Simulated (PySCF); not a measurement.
Members of one series of related molecules.

All values: B3LYP/def2-SVPD (PySCF) at GFN2-xTB geometries, gas phase, one conformer each. Core orbitals are frozen in the response; Δα² is half the sum of the squared differences of the principal polarisabilities.

Task: Rank by HOMO–LUMO gap, highest first.
A. `C=CCC(=O)Cl`
B. `O=C(Cl)CCC(F)(F)F`
C. `O=C(Cl)C1CC1`
D. `COCC(=O)Cl`
E. `O=C(Cl)C1=CCCC1`
F. `O=C(Cl)c1cccs1`

Result: B (6.98 eV), C (6.83 eV), A (6.42 eV), D (6.26 eV), E (5.36 eV), F (4.96 eV).

Task: Rank by dipole moment, lowest first.
A. `[CH2:1]=[C:2]([CH3:3])[C:4](=[O:5])[Cl:6]` with C1–C2–C4–O5 -2°
B. `[O:1]=[C:2]([Cl:3])[C:4]1=[CH:5][CH2:6][CH2:7][CH2:8]1` with O1–C2–C4–C5 -178°, C4–C5–C6–C7 13°, C5–C6–C7–C8 -20°, C6–C7–C8–C4 20°, C2–C4–C8–C7 168°
C. `[CH:1]#[C:2][CH2:3][C:4](=[O:5])[Cl:6]` with C2–C3–C4–O5 119°
D. `[O:1]=[C:2]([Cl:3])[c:4]1[cH:5][cH:6][cH:7][s:8]1` with O1–C2–C4–C5 180° (2-thiophenecarbonyl chloride)
E. `[O:1]=[C:2]([Cl:3])[c:4]1[cH:5][cH:6][s:7][cH:8]1` with O1–C2–C4–C5 0°
F. `[O:1]=[C:2]([Cl:3])[CH:4]1[CH2:5][CH2:6][CH2:7][CH2:8]1` with O1–C2–C4–C5 -103°, C2–C4–C5–C6 97°, C4–C5–C6–C7 40°, C5–C6–C7–C8 -42°, C6–C7–C8–C4 28°

Result: C (2.51 D), F (3.12 D), A (3.30 D), E (3.75 D), B (4.30 D), D (4.49 D).

All values together:

```json
{"SMILES": "O=C(Cl)c1cccs1", "formula": "C5H3ClOS", "μ (D)": "4.49", "HOMO (eV)": "-7.60", "LUMO (eV)": "-2.64", "α (Å³)": "14.06", "Δα (Å³)": "9.16", "electrons": "74", "α per electron (Å³)": "0.190"}
{"SMILES": "C=C(C)C(=O)Cl", "formula": "C4H5ClO", "μ (D)": "3.30", "HOMO (eV)": "-8.16", "LUMO (eV)": "-2.50", "α (Å³)": "9.93", "Δα (Å³)": "5.66", "electrons": "54", "α per electron (Å³)": "0.184"}
{"SMILES": "COCC(=O)Cl", "formula": "C3H5ClO2", "μ (D)": "2.37", "HOMO (eV)": "-7.87", "LUMO (eV)": "-1.61", "α (Å³)": "8.98", "Δα (Å³)": "4.00", "electrons": "56", "α per electron (Å³)": "0.160"}
{"SMILES": "O=C(Cl)C1CC1", "formula": "C4H5ClO", "μ (D)": "3.58", "HOMO (eV)": "-8.16", "LUMO (eV)": "-1.32", "α (Å³)": "9.34", "Δα (Å³)": "2.74", "electrons": "54", "α per electron (Å³)": "0.173"}
{"SMILES": "O=C(Cl)C1CCCC1", "formula": "C6H9ClO", "μ (D)": "3.12", "HOMO (eV)": "-8.21", "LUMO (eV)": "-1.33", "α (Å³)": "12.59", "Δα (Å³)": "3.88", "electrons": "70", "α per electron (Å³)": "0.180"}
{"SMILES": "O=C(Cl)c1ccsc1", "formula": "C5H3ClOS", "μ (D)": "3.75", "HOMO (eV)": "-7.58", "LUMO (eV)": "-2.35", "α (Å³)": "13.90", "Δα (Å³)": "9.00", "electrons": "74", "α per electron (Å³)": "0.188"}
{"SMILES": "O=C(Cl)C1=CCCC1", "formula": "C6H7ClO", "μ (D)": "4.30", "HOMO (eV)": "-7.67", "LUMO (eV)": "-2.31", "α (Å³)": "12.99", "Δα (Å³)": "6.32", "electrons": "68", "α per electron (Å³)": "0.191"}
{"SMILES": "C=CCC(=O)Cl", "formula": "C4H5ClO", "μ (D)": "2.79", "HOMO (eV)": "-7.90", "LUMO (eV)": "-1.48", "α (Å³)": "9.95", "Δα (Å³)": "5.08", "electrons": "54", "α per electron (Å³)": "0.184"}
{"SMILES": "O=C(Cl)CCC(F)(F)F", "formula": "C4H4ClF3O", "μ (D)": "3.29", "HOMO (eV)": "-8.71", "LUMO (eV)": "-1.73", "α (Å³)": "10.09", "Δα (Å³)": "3.50", "electrons": "80", "α per electron (Å³)": "0.126"}
{"SMILES": "C#CCC(=O)Cl", "formula": "C4H3ClO", "μ (D)": "2.51", "HOMO (eV)": "-8.07", "LUMO (eV)": "-1.74", "α (Å³)": "9.23", "Δα (Å³)": "3.24", "electrons": "52", "α per electron (Å³)": "0.177"}
{"SMILES": "O=C(Cl)c1ccoc1", "formula": "C5H3ClO2", "μ (D)": "3.41", "HOMO (eV)": "-7.45", "LUMO (eV)": "-2.20", "α (Å³)": "11.46", "Δα (Å³)": "7.06", "electrons": "66", "α per electron (Å³)": "0.174"}
```

Conformers: `[O:1]=[C:2]([Cl:3])[c:4]1[cH:5][cH:6][cH:7][s:8]1` with O1–C2–C4–C5 180°; `[CH2:1]=[C:2]([CH3:3])[C:4](=[O:5])[Cl:6]` with C1–C2–C4–O5 -2°; `[CH3:1][O:2][CH2:3][C:4](=[O:5])[Cl:6]` with C1–O2–C3–C4 72°, O2–C3–C4–O5 -2°; `[O:1]=[C:2]([Cl:3])[CH:4]1[CH2:5][CH2:6]1` with O1–C2–C4–C5 145°; `[O:1]=[C:2]([Cl:3])[CH:4]1[CH2:5][CH2:6][CH2:7][CH2:8]1` with O1–C2–C4–C5 -103°, C2–C4–C5–C6 97°, C4–C5–C6–C7 40°, C5–C6–C7–C8 -42°, C6–C7–C8–C4 28°; `[O:1]=[C:2]([Cl:3])[c:4]1[cH:5][cH:6][s:7][cH:8]1` with O1–C2–C4–C5 0°; `[O:1]=[C:2]([Cl:3])[C:4]1=[CH:5][CH2:6][CH2:7][CH2:8]1` with O1–C2–C4–C5 -178°, C4–C5–C6–C7 13°, C5–C6–C7–C8 -20°, C6–C7–C8–C4 20°, C2–C4–C8–C7 168°; `[CH2:1]=[CH:2][CH2:3][C:4](=[O:5])[Cl:6]` with C1–C2–C3–C4 -129°, C2–C3–C4–O5 -8°; `[O:1]=[C:2]([Cl:3])[CH2:4][CH2:5][C:6]([F:7])([F:8])[F:9]` with O1–C2–C4–C5 -19°, C2–C4–C5–C6 -83°; `[CH:1]#[C:2][CH2:3][C:4](=[O:5])[Cl:6]` with C2–C3–C4–O5 119°; `[O:1]=[C:2]([Cl:3])[c:4]1[cH:5][cH:6][o:7][cH:8]1` with O1–C2–C4–C5 0°.

Task: How closely does the mean polarisability follow the number of electrons in this set?

Result: The correlation coefficient is 0.71; α per electron runs from 0.126 to 0.191 Å³.

Timing: 11 timed runs behind this (TDDFT B3LYP/def2-SVPD; inputs of 9 to 17 atoms) took 14 to 81 s of wall time each (median 41 s), on one thread of various Arm Neoverse processors (where recorded). Some hosts were shared with other jobs, which can slow a run.
